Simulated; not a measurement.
Reactions of GeH₈N₂Si, SMILES `N[SiH](N)[GeH3]`.

Calculated with an electronic-structure code (gas phase, PBE0-D4/def2-TZVP geometries, no zero-point term in ΔE). CBS: MP2 limit from def2 TZ/QZ plus the TZ coupled-cluster correction, frozen cores. This one scheme is used for every species. For Ge outer-core shells are correlated without core-valence functions, which leaves a few kJ/mol of doubt a bond. Scalar relativity is left out up to krypton. Each species was taken in one conformer, which may not be the lowest.

**Question.** Order these by ΔE at CCSD(T)/CBS, lowest first. (Best estimate.)
A. `N[SiH](N)[GeH3]` + NH₃ → `N[SiH](N)N` + GeH₄
B. `N[SiH](N)[GeH3]` + `CO[SiH](C)S` → `CO[SiH](C)[GeH3]` + `N[SiH](N)S`
C. `N[SiH](N)[GeH3]` + `SC1=CC1` → `[GeH3][C]1=CC1` + `N[SiH](N)S`
D. `N[SiH](N)[GeH3]` + `N[SiH2][GeH3]` → `N[SiH](N)N` + `[GeH3][SiH2][GeH3]`
E. `N[SiH](N)[GeH3]` + `BOCN` → `BO[CH2][GeH3]` + `N[SiH](N)N`
F. `N[SiH](N)[GeH3]` + `C#CCO` → `C#C[CH](O)[GeH3]` + `N[SiH2]N`
G. `N[SiH](N)[GeH3]` + `[OH][GeH]([F])[SH]` → `N[SiH](N)S` + `[OH][GeH]([F])[GeH3]`
H. `N[SiH](N)[GeH3]` + `[CH3][Al]([OH])[F]` → `[CH3][Al]([F])[O][GeH3]` + `N[SiH2]N`

**Answer.** C (-101.6 kJ/mol), E (-76.6 kJ/mol), A (-59.5 kJ/mol), D (-46.7 kJ/mol), G (-37.4 kJ/mol), H (-23.1 kJ/mol), B (-3.6 kJ/mol), F (+32.0 kJ/mol).

Largest T1 diagnostic: 0.013, for `BOCN`.

Wall times of runs on species here (4 to 15 atoms): PBE0-D4/def2-TZVP relaxation (20 runs), 2.4 s to 2.4 min each on 2 to 8 threads, plus one NVIDIA H100 GPU for one of the runs; PBE0-D4/def2-TZVP vibrational analysis (14 runs), 7.5 s to 3.1 min each on 2 to 8 threads. They ran on various AMD EPYC, Arm Neoverse and Intel Xeon processors (where recorded). Some hosts and some GPUs were shared, and the program was a development build.
